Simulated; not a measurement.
Values are calculated unless marked as measured or tabulated.
Question: Species: Cm. Configuration: [Rn] 5f7 6d1 7s2. Code: a radial shooting solver on a logarithmic mesh with Libxc functionals. Model: Dirac Kohn-Sham, PBE, spin-unpolarised, spherical densities, finite nucleus; open shells fill j = l - 1/2 first; Fermi nuclear charge, rms radius 5.8153 fm. Some entries of the table are withheld. Estimate them.

| orbital | occ. | eigenvalue (hartree) | r(max) (bohr) | <1/r> (bohr^-1) |
|---|---|---|---|---|
| 1s1/2 | 2 | -4717.173 | 0.007512 | 132.4 |
| 2s1/2 | 2 | -895.6346 | 0.04546 | 33.81 |
| 2p1/2 | 2 | -866.0288 | 0.03201 | 33.83 |
| 2p3/2 | 4 | -691.8728 | 0.04148 | 23.94 |
| 3s1/2 | 2 | -229.2476 | 0.1286 | 12.25 |
| 3p1/2 | 2 | -215.4950 | 0.1186 | 12.17 |
| 3p3/2 | 4 | -174.9210 | 0.1373 | 9.547 |
| 3d3/2 | 4 | -153.0468 | 0.1053 | 9.451 |
| 3d5/2 | 6 | -145.0178 | 0.1102 | 8.946 |
| 4s1/2 | 2 | -59.92383 | (1) | 5.255 |
| 4p1/2 | 2 | -53.59260 | (2) | 5.149 |
| 4p3/2 | 4 | -42.78770 | (3) | 4.251 |
| 4d3/2 | 4 | -32.69919 | 0.3038 | 4.075 |
| 4d5/2 | 6 | -30.74104 | 0.3138 | 3.898 |
| 4f5/2 | 6 | -17.45870 | 0.2643 | 3.647 |
| 4f7/2 | 8 | -16.93003 | 0.2686 | 3.580 |
| 5s1/2 | 2 | -13.62236 | 0.5867 | 2.363 |
| 5p1/2 | 2 | -11.07541 | 0.6007 | 2.252 |
| 5p3/2 | 4 | -8.38728 | 0.6732 | 1.914 |
| 5d3/2 | 4 | (4) | 0.7192 | 1.694 |
| 5d5/2 | 6 | (5) | 0.7424 | 1.625 |
| 6s1/2 | 2 | -2.02594 | 1.236 | 0.9937 |
| 6p1/2 | 2 | -1.27301 | 1.342 | 0.8812 |
| 6p3/2 | 4 | -0.84005 | 1.545 | 0.7333 |
| 5f5/2 | 6 | -0.25427 | 0.9114 | 1.100 |
| 5f7/2 | 1 | -0.20357 | 0.9298 | 1.066 |
| 7s1/2 | 2 | -0.16305 | 3.269 | 0.3254 |
| 6d3/2 | 1 | -0.08235 | 2.187 | 0.4276 |
| 6d5/2 | 0 | -0.06202 | 2.341 | 0.3911 |

Answer: 
(1) 4s1/2 r(max) (bohr): 0.2856
(2) 4p1/2 r(max) (bohr): 0.2810
(3) 4p3/2 r(max) (bohr): 0.3167
(4) 5d3/2 eigenvalue (hartree): -4.64022
(5) 5d5/2 eigenvalue (hartree): -4.23874

The calculation behind this needed 0.22 s of wall time on one thread of AMD EPYC 7R43. The host was shared with other jobs, which can slow a run.
